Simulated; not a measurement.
Reactions of AlH₉Si₃ (`[AlH2][SiH2][SiH2][SiH3]`).

Computed with an electronic-structure code on PBE0-D4/def2-TZVP structures; ΔE is electronic, products minus reactants. CBS: MP2 limit from def2 TZ/QZ plus the TZ coupled-cluster correction, frozen cores. This one scheme is used for every species, atoms too. DFT in def2-TZVPP. Open shells (•) are unrestricted, without spin–orbit coupling. Spin–orbit coupling would lower the free atoms: a little for Al, Si. For Ga, Ge outer-core shells are correlated without core-valence functions, so the limit isn't a true one: a few kJ/mol of doubt a bond, and 10 to 20 or more in all where bonds break to atoms. Scalar relativity is left out up to krypton. Each species was taken in one conformer, which may not be the lowest. Close contacts that the SMILES don't draw, and that count in the energies: H···Al 2.01 Å in `[AlH2][SiH2][SiH2][SiH3]`; S···Al 2.54 Å in `[AlH2][O]CS`.

| reaction | MP2/CBS(def2) (kcal/mol) | CCSD/CBS(def2) (kcal/mol) | HF/CBS(def2) (kcal/mol) | r2SCAN-D4 (kcal/mol) |
| --- | --- | --- | --- | --- |
| `[AlH2][SiH2][SiH2][SiH3]` → Al• + 9 H• + 3 Si• | 841.3 | 848.7 | 653.1 | 855.9 |
| `[AlH2][SiH2][SiH2][SiH3]` + `C[SiH2]BN` → `C[SiH2]B[NH][AlH2]` + `[SiH3][SiH2][SiH3]` | -13.4 | -13.0 | -20.0 | -9.5 |
| `[AlH2][SiH2][SiH2][SiH3]` + `OCS` → `[AlH2][O]CS` + `[SiH3][SiH2][SiH3]` | -36.1 | -34.4 | -40.1 | -35.0 |
| `[AlH2][SiH2][SiH2][SiH3]` + `BS` → `BS[SiH2][SiH2][SiH3]` + `[AlH3]` | -9.1 | -7.0 | -11.8 | -4.0 |
| `[AlH2][SiH2][SiH2][SiH3]` + `[CH3][Al]([Cl])[GaH2]` → `[AlH2][SiH2][SiH2][GaH2]` + `[CH3][Al]([SiH3])[Cl]` | 1.8 | 1.3 | -2.4 | 2.0 |
| `[AlH2][SiH2][SiH2][SiH3]` → `[AlH2][SiH2][SiH3]` + `[SiH2]` | 64.8 | 58.6 | 48.2 | 67.6 |
| `[AlH2][SiH2][SiH2][SiH3]` + `[NH2][GeH3]` → `[SiH3][SiH2][NH][GeH3]` + `[AlH2][SiH3]` | -6.2 | -7.0 | -16.2 | -2.3 |
| `[AlH2][SiH2][SiH2][SiH3]` + `C[SiH](N)CN` → `C[SiH](N)[CH2][AlH2]` + `N[SiH2][SiH2][SiH3]` | -31.3 | -29.3 | -35.1 | -26.6 |
| `[AlH2][SiH2][SiH2][SiH3]` + `C=CF` → `F/C=[CH]/[AlH2]` + `[SiH3][SiH2][SiH3]` | -2.2 | -1.3 | -8.5 | 0.5 |
| `[AlH2][SiH2][SiH2][SiH3]` + `[SiH3][SiH2][SiH3]` → `[SiH3][SiH2][SiH2][SiH2][SiH2][SiH3]` + `[AlH3]` | 0.7 | 1.6 | 0.8 | 3.4 |

Question: Give the CCSD(T)/CBS values in the same order. (An estimate is asked.)

Answer: the program gave: 856.1, -11.8, -34.0, -6.5, 1.9, 60.9, -5.4, -28.3, -0.4, 1.6 kcal/mol.

Largest T1 diagnostic: 0.018, for Al•.

Wall-clock times of runs on species here (3 to 20 atoms): PBE0-D4/def2-TZVPP single point (23 runs), 0.25 to 6 s each on 2 to 4 threads, plus one NVIDIA H100 GPU for one of the runs; r2SCAN-D4/def2-TZVPP single point (23 runs), 0.55 to 8 s each on 2 to 4 threads, plus one NVIDIA H100 GPU for one of the runs; CCSD(T)/def2-TZVPP single point (23 runs), 0.35 s to 19 min each on 2 to 4 threads, plus one NVIDIA H100 GPU for 2 of the runs; PBE0-D4/def2-TZVP vibrational analysis (19 runs), 0.9 s to 5.1 min each on 2 to 4 threads, plus one NVIDIA H100 GPU for one of the runs. They ran on various AMD EPYC, Arm Neoverse and Intel Xeon processors (where recorded). Some hosts and some GPUs were shared, and the program was a development build.
